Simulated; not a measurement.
Results of a calculation; reference values are marked as such.
Task: Coulomb parameter of the 5f shell of neutral uranium in the model configuration [Rn] 5f3 6d1 7s2, as a second difference U = [E(n + 0.25) + E(n - 0.25) - 2 E(n)] / (0.25)^2 with all orbitals relaxed. "Bare": the charge of the atom changes with n. "Screened": the 6d shell takes up the change at fixed total charge, which measures U(5f,5f) + U(6d,6d) - 2 U(5f,6d). Level of theory: scalar-relativistic Kohn-Sham, r2SCAN, spin-unpolarised, spherical densities, finite nucleus; meta-GGA in the generalised Kohn-Sham scheme; Fermi nuclear charge, rms radius 5.8571 fm (a radial shooting solver on a logarithmic mesh with Libxc functionals). Estimate both.

Result: U(bare) = 9.213 eV, U(screened by 6d) = 2.039 eV, against the Slater integral F0(5f,5f) = 16.809 eV with frozen orbitals. The step up makes a negative ion, whose loosely bound charge lowers the bare value.

Timing: 5 timed runs behind this needed 0.13 to 0.15 s of wall time each (median 0.14 s), on one thread (processor not recorded).
